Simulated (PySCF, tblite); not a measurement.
Isomers of C6H5FNO (doublet state), one GFN2-xTB conformer each. Single-point energies are computed at B3LYP/pcH-1 (PySCF, gas phase, no added dispersion term), electronic only. GFN2-xTB treats the open shell by occupation alone, and not every SCF solution was tested for stability.

| SMILES | GFN2-xTB relative energy (kJ/mol) |
| --- | --- |
| N#C[C@@H]1[CH][C@@H](F)OC=C1 | 125.1 |
| CC(=O)[C@]1(F)C[C]1C#N | 167.4 |
| N#C[C@@H]1[C]=CO[C@@H](F)C1 | 166.1 |
| Fc1oncc1[C@H]1[CH]C1 | 213.7 |
| N#C[C]1C=CO[C@H](F)C1 | 0.0 |
| N#C[C@H]1C=CO[C](F)C1 | 89.3 |
| N#C[C@@H]1C=[C]O[C@@H](F)C1 | 152.1 |

Conformers: `[N:1]#[C:2][C@@H:3]1[CH:4][C@@H:5]([F:6])[O:7][CH:8]=[CH:9]1` (doublet state) with C2–C3–C4–C5 -143°, C3–C4–C5–F6 -78°, C4–C5–O7–C8 -38°, C5–O7–C8–C9 17°; `[CH3:1][C:2](=[O:3])[C@:4]1([F:5])[CH2:6][C:7]1[C:8]#[N:9]` (doublet state) with C1–C2–C4–F5 -17°; `[N:1]#[C:2][C@@H:3]1[C:4]=[CH:5][O:6][C@@H:7]([F:8])[CH2:9]1` (doublet state) with C2–C3–C4–C5 -137°, C4–C5–O6–C7 -8°, C5–O6–C7–F8 -82°, O6–C7–C9–C3 -60°; `[F:1][c:2]1[o:3][n:4][cH:5][c:6]1[C@H:7]1[CH:8][CH2:9]1` (doublet state) with C5–C6–C7–C8 146°; `[N:1]#[C:2][C:3]1[CH:4]=[CH:5][O:6][C@H:7]([F:8])[CH2:9]1` (doublet state) with C2–C3–C4–C5 179°, C4–C5–O6–C7 15°, C5–O6–C7–F8 79°, O6–C7–C9–C3 47°; `[N:1]#[C:2][C@H:3]1[CH:4]=[CH:5][O:6][C:7]([F:8])[CH2:9]1` (doublet state) with C2–C3–C4–C5 96°, C4–C5–O6–C7 0°, C5–O6–C7–F8 170°, O6–C7–C9–C3 -46°; `[N:1]#[C:2][C@@H:3]1[CH:4]=[C:5][O:6][C@@H:7]([F:8])[CH2:9]1` (doublet state) with C2–C3–C4–C5 -130°, C4–C5–O6–C7 -15°, C5–O6–C7–F8 -74°, O6–C7–C9–C3 -59°.

What does B3LYP/pcH-1 give for the same structures?

```
                      SMILES  B3LYP/pcH-1 E (Eh)  B3LYP/pcH-1 (kJ/mol)  GFN2-xTB (kJ/mol)  point group
       N#C[C]1C=CO[C@H](F)C1          -461.42723                   0.0                0.0           C1
       N#C[C@H]1C=CO[C](F)C1          -461.38580                 108.8               89.3           C1
N#C[C@@H]1[CH][C@@H](F)OC=C1          -461.38158                 119.9              125.1           C1
      CC(=O)[C@]1(F)C[C]1C#N          -461.37181                 145.5              167.4           C1
 N#C[C@@H]1C=[C]O[C@@H](F)C1          -461.36353                 167.2              152.1           C1
 N#C[C@@H]1[C]=CO[C@@H](F)C1          -461.36105                 173.8              166.1           C1
        Fc1oncc1[C@H]1[CH]C1          -461.30650                 317.0              213.7            –
```

Both levels put the same isomer lowest; measured from each level's own lowest isomer, the values differ by up to 103.3 kJ/mol (Fc1oncc1[C@H]1[CH]C1: 213.7 against 317.0). As drawn, the highest has a three-membered ring and an N–O linkage, which the lowest lacks. Neighbours under 21 kJ/mol apart (N#C[C@H]1C=CO[C](F)C1 and N#C[C@@H]1[CH][C@@H](F)OC=C1; N#C[C@@H]1C=[C]O[C@@H](F)C1 and N#C[C@@H]1[C]=CO[C@@H](F)C1) can change places with a better method, another conformer or zero-point energy.

What happens when harmonic zero-point energies from GFN2-xTB frequencies are added?

```csv
SMILES,ZPE (kJ/mol),electronic (kJ/mol),with ZPE (kJ/mol)
N#C[C]1C=CO[C@H](F)C1,254.0,0.0,0.0
N#C[C@H]1C=CO[C](F)C1,252.8,108.8,107.6
N#C[C@@H]1[CH][C@@H](F)OC=C1,248.0,119.9,113.9
CC(=O)[C@]1(F)C[C]1C#N,244.1,145.5,135.7
N#C[C@@H]1C=[C]O[C@@H](F)C1,253.4,167.2,166.7
N#C[C@@H]1[C]=CO[C@@H](F)C1,253.5,173.8,173.2
Fc1oncc1[C@H]1[CH]C1,252.5,317.0,315.5
```

The zero-point energies span 9.9 kJ/mol. The order is unchanged.

Wall time of the runs with 14 atoms in the input: PySCF (7 runs), 61 to 96 s each. They ran on one thread of various Arm Neoverse and Intel Xeon processors. The times give a sense of scale. The hosts were shared, so the times are rough.
